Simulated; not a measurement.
Rf I, 104 electrons, occupied as [Rn] 5f14 6d2 7s2.

All-electron calculation, scalar-relativistic Kohn-Sham, LDA (Slater exchange, Perdew-Wang correlation), spin-polarised, spherical densities, finite nucleus; open shells are filled with parallel spins first (spin-orbit coupling, left out, can overturn this in heavy ions); Fermi nuclear charge, rms radius 5.95 fm (estimated from 0.836 A^(1/3) + 0.57 fm). Program: a radial shooting solver on a logarithmic mesh with Libxc functionals.

Energy parts (hartree):
| part | energy |
|---|---|
| total | -38442.6845 |
| kinetic | 48060.3025 |
| electron-nucleus | -99960.1903 |
| Hartree | 14031.8206 |
| exchange-correlation | -574.6173 |

Orbitals (lengths in bohr, moments of r in powers of bohr; r(90%) holds 90 % of the orbital's charge):
| orbital | occ. | eigenvalue (hartree) | r(90%) | <r^4> |
|---|---|---|---|---|
| 1s down | 1 | -5789.209 | 0.0212 | 9.885e-08 |
| 1s up | 1 | -5789.209 | 0.0212 | 9.885e-08 |
| 2s up | 1 | -1137.676 | 0.0742 | 0.00001265 |
| 2s down | 1 | -1137.675 | 0.0742 | 0.00001265 |
| 2p up | 3 | -896.9422 | 0.0752 | 0.00001338 |
| 2p down | 3 | -896.9414 | 0.0752 | 0.00001338 |
| 3s up | 1 | -298.1141 | 0.180 | 0.0004458 |
| 3s down | 1 | -298.1139 | 0.180 | 0.0004457 |
| 3p up | 3 | -233.0619 | 0.194 | 0.0005954 |
| 3p down | 3 | -233.0617 | 0.194 | 0.0005954 |
| 3d up | 5 | -187.0327 | 0.184 | 0.0004699 |
| 3d down | 5 | -187.0322 | 0.184 | 0.0004699 |
| 4s up | 1 | -81.19999 | 0.374 | 0.008508 |
| 4s down | 1 | -81.19935 | 0.374 | 0.008508 |
| 4p up | 3 | -60.06651 | 0.415 | 0.01278 |
| 4p down | 3 | -60.06587 | 0.415 | 0.01278 |
| 4d up | 5 | -42.53554 | 0.438 | 0.01559 |
| 4d down | 5 | -42.53481 | 0.438 | 0.01559 |
| 4f up | 7 | -25.25801 | 0.436 | 0.01513 |
| 4f down | 7 | -25.25736 | 0.436 | 0.01513 |
| 5s up | 1 | -19.24602 | 0.739 | 0.1322 |
| 5s down | 1 | -19.24469 | 0.739 | 0.1322 |
| 5p up | 3 | -12.35521 | 0.851 | 0.2309 |
| 5p down | 3 | -12.35404 | 0.851 | 0.2309 |
| 5d up | 5 | -6.22076 | 0.997 | 0.4320 |
| 5d down | 5 | -6.21939 | 0.997 | 0.4314 |
| 6s up | 1 | -2.84470 | 1.62 | 3.059 |
| 6s down | 1 | -2.83427 | 1.62 | 3.027 |
| 6p up | 3 | -1.24157 | 2.12 | 8.920 |
| 6p down | 3 | -1.22047 | 2.11 | 8.742 |
| 5f up | 7 | -0.64410 | 1.49 | 2.401 |
| 5f down | 7 | -0.63793 | 1.48 | 2.320 |
| 7s up | 1 | -0.23227 | 4.76 | 221.7 |
| 7s down | 1 | -0.20270 | 4.92 | 253.0 |
| 6d up | 2 | -0.09729 | 4.49 | 189.3 |
| 6d down | 0 | -0.06699 | 4.81 | 261.2 |

The highest occupied level is 6d up at -2.647 eV. Spin moment in Bohr magnetons: 2.

The run behind this took 0.62 s of wall time on one thread (processor not recorded).
